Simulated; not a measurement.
Results of a calculation; reference values are marked as such.
Ionisation ladder of niobium, from Nb to Nb21+. Each ion is in the ground configuration listed by NIST, and IE = E(next ion) - E(this ion). Code: a radial shooting solver on a logarithmic mesh with Libxc functionals. Model: Dirac Kohn-Sham, exchange-only PBE, spin-unpolarised, spherical densities, finite nucleus; open shells fill j = l - 1/2 first; Fermi nuclear charge, rms radius 4.324 fm.

| species | configuration | IE, Delta-SCF (eV) | -e(HOMO) (eV) | HOMO | <r> HOMO (bohr) | IE, NIST (eV) | kind | error (eV) |
|---|---|---|---|---|---|---|---|---|
| Nb | [Kr] 4d4 5s1 | 6.133 | 2.362 | 4d3/2 | 2.26 | 6.759 | exp. | -0.626 |
| Nb+ | [Kr] 4d4 | 13.224 | 8.570 | 4d3/2 | 2.10 | 14.320 | semi-emp. | -1.096 |
| Nb2+ | [Kr] 4d3 | 23.800 | 18.220 | 4d3/2 | 1.88 | 25.040 | semi-emp. | -1.240 |
| Nb3+ | [Kr] 4d2 | 35.925 | 29.636 | 4d3/2 | 1.73 | 37.61 | exp. | -1.686 |
| Nb4+ | [Kr] 4d1 | 49.290 | 42.420 | 4d3/2 | 1.62 | 50.573 | exp. | -1.283 |
| Nb5+ | [Kr] | 100.58 | 91.810 | 4p3/2 | 1.24 | 102.07 | semi-emp. | -1.5 |
| Nb6+ | [Ar] 3d10 4s2 4p5 | 118.55 | 109.46 | 4p3/2 | 1.21 | 119.1 | exp. | -0.5 |
| Nb7+ | [Ar] 3d10 4s2 4p4 | 137.12 | 127.74 | 4p3/2 | 1.18 | 136 | theory | +1.1 |
| Nb8+ | [Ar] 3d10 4s2 4p3 | 156.22 | 146.58 | 4p3/2 | 1.16 | 159 | semi-emp. | -3.0 |
| Nb9+ | [Ar] 3d10 4s2 4p2 | 178.98 | 168.93 | 4p1/2 | 1.11 | 180 | theory | -1.0 |
| Nb10+ | [Ar] 3d10 4s2 4p1 | 199.37 | 189.10 | 4p1/2 | 1.09 | 200.3 | semi-emp. | -0.9 |
| Nb11+ | [Ar] 3d10 4s2 | 247.14 | 236.15 | 4s1/2 | 1.02 | 246.1 | semi-emp. | +1.0 |
| Nb12+ | [Ar] 3d10 4s1 | 269.49 | 258.22 | 4s1/2 | 1.01 | 268.59 | exp. | +0.9 |
| Nb13+ | [Ar] 3d10 | 481.35 | 456.66 | 3d5/2 | 0.423 | 483 | semi-emp. | -1.1 |
| Nb14+ | [Ar] 3d9 | 531.88 | 506.33 | 3d5/2 | 0.414 | 530 | theory | +1.9 |
| Nb15+ | [Ar] 3d8 | 584.10 | 557.71 | 3d5/2 | 0.406 | 581 | theory | +3.1 |
| Nb16+ | [Ar] 3d7 | 637.96 | 610.76 | 3d5/2 | 0.398 | 636 | theory | +2.0 |
| Nb17+ | [Ar] 3d6 | 693.45 | 665.44 | 3d5/2 | 0.390 | 688 | theory | +5.4 |
| Nb18+ | [Ar] 3d5 | 750.52 | 721.72 | 3d5/2 | 0.383 | 758 | theory | -7.5 |
| Nb19+ | [Ar] 3d4 | 813.21 | 783.48 | 3d3/2 | 0.374 | 816 | theory | -2.8 |
| Nb20+ | [Ar] 3d3 | 873.71 | 843.21 | 3d3/2 | 0.367 | 877 | theory | -3.3 |
| Nb21+ | [Ar] 3d2 | 935.72 | 904.47 | 3d3/2 | 0.361 | 940 | theory | -4.3 |

Reference values: NIST Atomic Spectra Database (exp. = measured, semi-emp. = semi-empirical, theory = theoretical value adopted there). Errors are taken from the NIST values before rounding. The ionisation energy per charge of the ion left behind rises most, in proportion, at Nb5+ ([Kr]), from 9.858 to 16.764 eV. Against the entries that are not theoretical the mean signed error is -2.7 % and the largest -9.3 %. Spin polarisation and multiplet splitting are left out, so open shells lie too high by an amount that depends on their filling.

Beside tabulated values, note that spin-unpolarised runs miss the spin-polarisation part of the exchange energy of open shells.

Run times: 23 timed runs behind this needed 0.06 to 0.12 s of wall time each (median 0.07 s), on one thread (processor not recorded).
